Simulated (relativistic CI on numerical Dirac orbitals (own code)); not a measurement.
**Line list: Electric-dipole lines, Rn XXVIII**

Method of calculation: Dirac-Coulomb-Breit CI, KLI orbitals optimised for each configuration, model QED, unscaled Slater integrals (own radial code, finite nucleus).

CI space (outside the closed core [Ar] 3d10): 4s²4p⁶4d¹⁰4f¹³, 4s²4p⁶4d¹⁰4f¹²5s, 4s²4p⁶4d¹⁰4f¹¹5s², 4s²4p⁶4d⁹4f¹⁴, 4s²4p⁶4d¹⁰4f¹²5p, 4s²4p⁶4d¹⁰4f¹¹5s5p, 4s²4p⁶4d¹⁰4f¹¹5p², 4s²4p⁶4d¹⁰4f¹¹5s5d, 4s²4p⁶4d¹⁰4f¹²5d, 4s²4p⁵4d¹⁰4f¹⁴, 4s²4p⁶4d⁹4f¹²5s², 4s²4p⁶4d¹⁰4f¹²6s, 4s²4p⁶4d⁹4f¹³5p, 4s4p⁶4d¹⁰4f¹⁴, 4s²4p⁶4d¹⁰4f¹²5g, 4s²4p⁶4d⁸4f¹⁴5s. Levels of other configurations are missing.

| λ vac (nm) | Lower | Upper | A (s⁻¹) | E lower (cm⁻¹) | E upper (cm⁻¹) |
| --- | --- | --- | --- | --- | --- |
| 11.372 | 4s²4p⁶4d¹⁰4f¹²5s ²I13/2 [19] | 4s²4p⁶4d¹⁰4f¹²5p ²I°13/2 [112] | 1.41e+11 | 904368 | 1783738 |
| 11.438 | 4s²4p⁶4d¹⁰4f¹²5s ⁴H13/2 [3] | 4s²4p⁶4d¹⁰4f¹²5p ⁴H°13/2 [55] | 1.34e+11 | 779016 | 1653281 |
| 11.487 | 4s²4p⁶4d¹⁰4f¹²5s ⁴F9/2 [5] | 4s²4p⁶4d¹⁰4f¹²5p ²H°11/2 [59] | 1.17e+11 | 792945 | 1663496 |
| 11.513 | 4s²4p⁶4d¹⁰4f¹²5s ²D5/2 [8] | 4s²4p⁶4d¹⁰4f¹²5p ²F°7/2 [69] | 1.55e+11 | 831640 | 1700215 |
| 11.587 | 4s²4p⁶4d¹⁰4f¹²5s ²H11/2 [4] | 4s²4p⁶4d¹⁰4f¹²5p ⁴H°13/2 [55] | 7.25e+10 | 790210 | 1653281 |
| 11.612 | 4s²4p⁶4d¹⁰4f¹²5s ⁴F9/2 [5] | 4s²4p⁶4d¹⁰4f¹²5p ²G°9/2 [56] | 1.12e+11 | 792945 | 1654127 |
| 11.617 | 4s²4p⁶4d¹⁰4f¹²5s ²G7/2 [6] | 4s²4p⁶4d¹⁰4f¹²5p ²F°5/2 [58] | 1.93e+11 | 799875 | 1660686 |
| 11.668 | 4s²4p⁶4d¹⁰4f¹²5s ²G7/2 [6] | 4s²4p⁶4d¹⁰4f¹²5p ²F°7/2 [57] | 1.32e+11 | 799875 | 1656949 |
| 11.670 | 4s²4p⁶4d¹⁰4f¹²5s ²G9/2 [12] | 4s²4p⁶4d¹⁰4f¹²5p ²I°11/2 [73] | 1.45e+11 | 853737 | 1710664 |
| 11.725 | 4s²4p⁶4d¹⁰4f¹²5s ⁴H13/2 [3] | 4s²4p⁶4d¹⁰4f¹²5p ⁴I°15/2 [51] | 1.98e+11 | 779016 | 1631893 |
| 11.730 | 4s²4p⁶4d¹⁰4f¹²5s ²H9/2 [21] | 4s²4p⁶4d¹⁰4f¹²5p ²I°11/2 [97] | 1.87e+11 | 908962 | 1761471 |
| 11.731 | 4s²4p⁶4d¹⁰4f¹²5s ²H11/2 [4] | 4s²4p⁶4d¹⁰4f¹²5p ²G°9/2 [54] | 1.84e+11 | 790210 | 1642632 |
| 11.734 | 4s²4p⁶4d¹⁰4f¹²5s ²H11/2 [4] | 4s²4p⁶4d¹⁰4f¹²5p ⁴G°11/2 [53] | 8.78e+10 | 790210 | 1642469 |
| 11.751 | 4s²4p⁶4d¹⁰4f¹²5s ⁴H11/2 [10] | 4s²4p⁶4d¹⁰4f¹²5p ⁴I°13/2 [66] | 1.92e+11 | 840265 | 1691258 |
| 11.762 | 4s²4p⁶4d¹⁰4f¹²5s ⁴H9/2 [9] | 4s²4p⁶4d¹⁰4f¹²5p ⁴G°7/2 [63] | 1.42e+11 | 838665 | 1688894 |
| 11.771 | 4s²4p⁶4d¹⁰4f¹²5s ⁴F9/2 [5] | 4s²4p⁶4d¹⁰4f¹²5p ⁴G°11/2 [53] | 8.36e+10 | 792945 | 1642469 |
| 11.831 | 4s²4p⁶4d¹⁰4f¹²5s ²I13/2 [19] | 4s²4p⁶4d¹⁰4f¹²5p ²K°15/2 [90] | 1.93e+11 | 904368 | 1749607 |
| 11.870 | 4s²4p⁶4d¹⁰4f¹²5s ²I11/2 [20] | 4s²4p⁶4d¹⁰4f¹²5p ²H°9/2 [89] | 1.80e+11 | 904692 | 1747153 |
| 21.461 | 4s²4p⁶4d¹⁰4f¹²5s ⁴H13/2 [3] | 4s²4p⁶4d¹⁰4f¹²5p ⁴G°11/2 [27] | 2.47e+10 | 779016 | 1244977 |
| 21.700 | 4s²4p⁶4d¹⁰4f¹²5s ²H11/2 [4] | 4s²4p⁶4d¹⁰4f¹²5p ²I°13/2 [28] | 1.88e+10 | 790210 | 1251043 |

Terms are leading LS components. Brackets give the number of a level in order of energy, since labels repeat. The list gives strong lines, with weight on those to low levels, without lines whose two gauges differ by over a factor of 2.5, among the lowest 200 of 2491 levels, so that lines to higher ones, which can be the strongest, are missing. Levels whose partners in the same complex of configurations lie outside the list can be far off, and so can their lines. Rates are taken at the computed energies, electric ones in the length gauge.

At this charge transitions that keep the count of f electrons are usually good to a few per cent. Terms inside the open d or f shell come out 10 to 20 % too wide with unscaled integrals. Levels that differ in their count of f electrons can be misplaced by several ten thousand cm⁻¹, since the correlation energy of f electrons is missing or only estimated; rates across such gaps can be off by orders of magnitude.

From the table, what is the radiative lifetime of 4s²4p⁶4d¹⁰4f¹²5p ⁴H°13/2?

The listed rates from this level add up to about 2.07e+11 s⁻¹, 99 % of its decay; with all channels τ = 4.78e-12 s.

LS names give the leading component of a level, which can be under half, so a name can repeat, a term be missing and a line seem to break the LS rules.

Run time: the run behind this took 2.3 s of wall time on one thread (processor not recorded).
